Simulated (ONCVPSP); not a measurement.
Pseudopotential generation for arsenic (As): ONCV, PBE, scalar-relativistic.

arsenic, optimised norm-conserving Vanderbilt (ONCV), made with ONCVPSP 4.0.1 (PBE, scalar-relativistic). Core [Ne], reference 3s2 3p6 3d10 4s2 4p3. Waves: 3s+4s: rc 0.40 bohr, ncon 4, nbas 7, qcut 35.7 1/bohr, 2 projectors; 3p+4p: rc 1.25 bohr, ncon 4, nbas 9, qcut 13.7 1/bohr, 2 projectors; 3d: rc 0.75 bohr, ncon 3, nbas 8, qcut 22.7 1/bohr, 2 projectors, debl 0.3 Ha; f scattering state at 0.04 Ha: rc 1.20 bohr, ncon 4, nbas 7, qcut 10.3 1/bohr, 3 projectors, debl 0.4 Ha. Local part: polynomial inside 0.35 bohr (lpopt 5, dvloc0 0 Ha). Core correction: none.

Problem. Is a potential produced?

Solution. No. ONCVPSP 4.0.1 stopped with "optimize: ERROR ps0norm > uunorm, code will stop": the continuity conditions at rc already need more norm inside rc than the all-electron wave has, so norm conservation cannot be met. It happened in the s channel.

The ONCVPSP run behind this lasted 0.15 s of wall time on one thread (processor not recorded).
